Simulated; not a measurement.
Energy profile

The step: CH₁₂OSi₄Zn ([CH3][Zn][O][Si]([SiH3])([SiH3])[SiH3]) + HF → ZnSi₄H₉OF ([F][Zn][O][Si]([SiH3])([SiH3])[SiH3]) + CH₄; bonds formed: Zn1–F9, C2–H8; bonds broken: Zn1–C2, H8–F9 (atoms numbered as in the saddle structure below).

Zn1  (-0.829, 0.768, 1.720)
C2  (-1.649, 1.088, 3.630)
O3  (0.387, -0.090, 0.750)
Si4  (0.702, -0.452, -0.815)
Si5  (-0.691, 0.683, -2.331)
Si6  (0.397, -2.748, -1.203)
Si7  (2.920, 0.092, -1.354)
H8  (-2.108, 1.754, 2.504)
F9  (-2.259, 2.142, 1.371)
H10  (-1.933, 0.059, 3.858)
H11  (-0.721, 1.344, 4.146)
H12  (-2.421, 1.717, 4.087)
H13  (-0.386, 0.243, -3.720)
H14  (-0.501, 2.159, -2.248)
H15  (-2.125, 0.390, -2.047)
H16  (0.689, -3.066, -2.629)
H17  (-1.009, -3.152, -0.915)
H18  (1.294, -3.572, -0.345)
H19  (3.184, -0.265, -2.776)
H20  (3.171, 1.551, -1.184)
H21  (3.888, -0.647, -0.497)
(Å)

Electronic energies by CCSD(T) at an estimated basis limit (MP2 extrapolated from triple and quadruple zeta, plus CCSD(T) − MP2 in triple zeta), on PBE0-D4/def2-TZVP structures; CH13FOSi4Zn, singlet; no counterpoise correction. Computed with an electronic-structure code (basis: def2-TZVPP and def2-QZVPP); correlated methods freeze the cores. The 3s and 3p shells of Cu and Zn are frozen; filled d shells are correlated. Extrapolation: Hartree–Fock as exp(−7.88 √X), correlation as X^−2.97.

Question: Give the profile in kcal/mol, counted from the separated reactants. (Judge from chemistry; the value comes from the calculation.)

Answer: Computed:
```tsv
point	kcal/mol
separated: CH12OSi4Zn (linked as [CH3][Zn][O][Si]([SiH3])([SiH3])[SiH3]; Zn1, C2, O3, Si4, Si5, Si6, Si7, H10, H11, H12, H13, H14, H15, H16, H17, H18, H19, H20, H21; singlet) + HF (H8, F9; singlet)	0.00
start structure	-6.71
saddle	15.60
end structure	-19.19
separated: ZnSi4H9OF (linked as [F][Zn][O][Si]([SiH3])([SiH3])[SiH3]; Zn1, O3, Si4, Si5, Si6, Si7, F9, H13, H14, H15, H16, H17, H18, H19, H20, H21; singlet) + CH4 (C2, H8, H10, H11, H12; singlet)	-16.22
```

No T1 diagnostic of these runs exceeds 0.017.

For scale, one of the runs: CCSD(T)/def2-TZVPP, 507 basis functions, launched by `dft run in.yaml --threads 4 --pin off --events-out ev --progress --plain --max-ram 66560MiB --backend cuda --devices 0, --max-vram 37GiB`. Time: 82 s of wall clock on 4 CPU threads of an AMD EPYC 7R13 and a share of one NVIDIA H100; the host was shared. Peak host memory: 1.4 GiB.
